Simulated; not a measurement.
Reactions of Cl2GeH2S, SMILES `[SH][GeH]([Cl])[Cl]`.

Gas-phase electronic energies from the program, PBE0-D4/def2-TZVP geometries. CCSD(T)/CBS is the MP2 limit (def2-TZVPP, def2-QZVPP) plus CCSD(T) − MP2 in def2-TZVPP, frozen cores. This one scheme is used for every species. DFT in def2-TZVPP. Open shells (•) are unrestricted, without spin–orbit coupling. For Br, Ge outer-core shells are correlated without core-valence functions, which leaves a few kJ/mol of doubt a bond. Scalar relativity is left out up to krypton. Each species was taken in one conformer, which may not be the lowest.

```json
{"reaction": "`[SH][GeH]([Cl])[Cl]` + `O[SiH](F)[SiH2]Br` → `[Cl][GeH]([Cl])[Br]` + `O[SiH](F)[SiH2]S`", "CCSD(T)/CBS(def2) (kJ/mol)": "7"}
{"reaction": "`[SH][GeH]([Cl])[Cl]` + `CCC(Cl)Cl` → `[CH3][GeH]([SH])[Cl]` + `ClCC(Cl)Cl`", "CCSD(T)/CBS(def2) (kJ/mol)": "97"}
{"reaction": "`[SH][GeH]([Cl])[Cl]` + `[OH]`• → `[SH][Ge]([Cl])[Cl]`• + H₂O", "CCSD(T)/CBS(def2) (kJ/mol)": "?"}
{"reaction": "`[SH][GeH]([Cl])[Cl]` + GeH₄ → `[Cl][GeH]([Cl])[GeH3]` + H₂S", "CCSD(T)/CBS(def2) (kJ/mol)": "11"}
{"reaction": "`[SH][GeH]([Cl])[Cl]` + `CO[Si](O)(F)F` → `[F][Ge]([SH])([Cl])[Cl]` + `CO[SiH](O)F`", "CCSD(T)/CBS(def2) (kJ/mol)": "98"}
```

Q: Fill in the missing values. (Estimate.)

A: The calculation gave: `[SH][GeH]([Cl])[Cl]` + `[OH]`• → `[SH][Ge]([Cl])[Cl]`• + H₂O: -172.4 kJ/mol.

Largest T1 diagnostic: 0.013, for `[SH][Ge]([Cl])[Cl]`•.

Wall times of runs on species here (2 to 11 atoms): PBE0-D4/def2-TZVPP single point (16 runs), 0.2 to 6.5 s each on 2 to 4 threads; CCSD(T)/def2-TZVPP single point (16 runs), 0.3 s to 4.4 min each on 2 to 4 threads, plus one NVIDIA H100 GPU for 2 of the runs. They ran on various AMD EPYC, Arm Neoverse and Intel Xeon processors (where recorded). Some hosts and some GPUs were shared, so the times are rough. The program was a development build.
